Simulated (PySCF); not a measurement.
# A survey of 33S NMR shifts

- NMR shieldings at PBE0/pcSseg-1/GIAO
- geometry: GFN2-xTB
- program: PySCF
- averaged over atoms made equivalent by symmetry, fast rotation or ring inversion, non-relativistic, a single conformation, in vacuum

Shieldings were converted by a linear fit to measured shifts: 33S: δ = 158.28 − 0.937σ (rms 33.3 ppm, 20 shifts vs sulfate, solution or neat liquid). Occasional misses reach two or three times the rms, and more in compound classes unlike the fitted ones.

Task: Give the 33S shifts of `Cc1ccc(S(=O)(=O)Cl)s1`, `C[C@](F)(CF)S(=O)(=O)Cl`, `CS(=O)(=O)c1ccc(Cl)s1`, `CC(=O)c1csc(S(=O)(=O)Cl)c1`, `CS[Si@](C)(O)S`.

Result: 
```csv
compound,environment,δ (ppm)
[CH3:1][c:2]1[cH:3][cH:4][c:5]([S:6](=[O:7])(=[O:8])[Cl:9])[s:10]1,S6: sulfonyl sulfur,-24
[CH3:1][c:2]1[cH:3][cH:4][c:5]([S:6](=[O:7])(=[O:8])[Cl:9])[s:10]1,S10: aromatic ring sulfur,-82
C[C@](F)(CF)S(=O)(=O)Cl,sulfonyl sulfur,22
[CH3:1][S:2](=[O:3])(=[O:4])[c:5]1[cH:6][cH:7][c:8]([Cl:9])[s:10]1,S2: sulfone sulfur,-51
[CH3:1][S:2](=[O:3])(=[O:4])[c:5]1[cH:6][cH:7][c:8]([Cl:9])[s:10]1,S10: aromatic ring sulfur,-76
[CH3:1][C:2](=[O:3])[c:4]1[cH:5][s:6][c:7]([S:8](=[O:9])(=[O:10])[Cl:11])[cH:12]1,S8: sulfonyl sulfur,-26
[CH3:1][C:2](=[O:3])[c:4]1[cH:5][s:6][c:7]([S:8](=[O:9])(=[O:10])[Cl:11])[cH:12]1,S6: aromatic ring sulfur,-84
[CH3:1][S:2][Si@:3]([CH3:4])([OH:5])[SH:6],"S2: sulfur bonded to C, Si",-427
[CH3:1][S:2][Si@:3]([CH3:4])([OH:5])[SH:6],"S6: sulfur bonded to Si, H",-499
```

Task: Order these by 33S shift, lowest first.
A. CCC(F)(F)S(=O)(=O)Cl
B. C#CC[C@@](F)([SiH2]C)SC
C. CS[SiH2]C1=CCC[C@H]1F
D. CS[C@@H]1[C@H]2C[C@H](C2)[Si@@H]1F

Result: C (-531 ppm, sulfur bonded to C, Si), D (-348 ppm, sulfide sulfur), B (-293 ppm, sulfide sulfur), A (13 ppm, sulfonyl sulfur).

Time and hardware: 9 timed runs behind this (PBE0/pcSseg-1 NMR shielding; inputs of 14 to 20 atoms) took 38 s to 3.7 min of wall time each (median 61 s), on one thread of various Arm Neoverse and Intel Xeon processors (where recorded). Some hosts were shared with other jobs.
